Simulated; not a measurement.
Initial-state core-level shifts of the bohrium ion Bh3+ when its valence configuration changes from [Rn] 5f14 6d4. All-electron calculation, Dirac Kohn-Sham, PBE, spin-unpolarised, spherical densities, finite nucleus; open shells are shared between the two j in proportion to 2j + 1; Fermi nuclear charge, rms radius 5.97 fm (estimated from 0.836 A^(1/3) + 0.57 fm). Program: a radial shooting solver on a logarithmic mesh with Libxc functionals. Shifts are changes of the shell-averaged eigenvalues in eV (positive: less bound); the change of the density at the nucleus, which sets a Mossbauer isomer shift, is in e/bohr^3, on a base of 2.244e+07.

valence                    1s       3d       4d       4f  density at nucleus
5f13.5 6d4 7s0.5       -4.820   -5.403   -5.293   -5.333                +917
5f13 6d5               -7.517   -8.572   -8.369   -8.455                +523
5f13 6d4 7s1           -9.746  -10.937  -10.701  -10.784               +1898
5f14 6d2 7p2           -8.007   -8.176   -8.120   -8.113                +266
5f12.5 6d4 7s0.5 7p1  -16.604  -18.379  -18.006  -18.134               +1660
5f14 6d3 7p1           -3.970   -4.051   -4.026   -4.023                +121
5f14 6d3 7s1           -2.136   -2.265   -2.237   -2.234               +1310
5f14 6d2 7s0.5 7p1.5   -7.106   -7.300   -7.242   -7.235                +897
5f11 6d4 7s1 7p2      -34.060  -37.828  -36.940  -37.220               +3619

Time and hardware: 10 timed runs behind this took 0.22 to 0.26 s of wall time each (median 0.24 s), on one thread (processor not recorded).
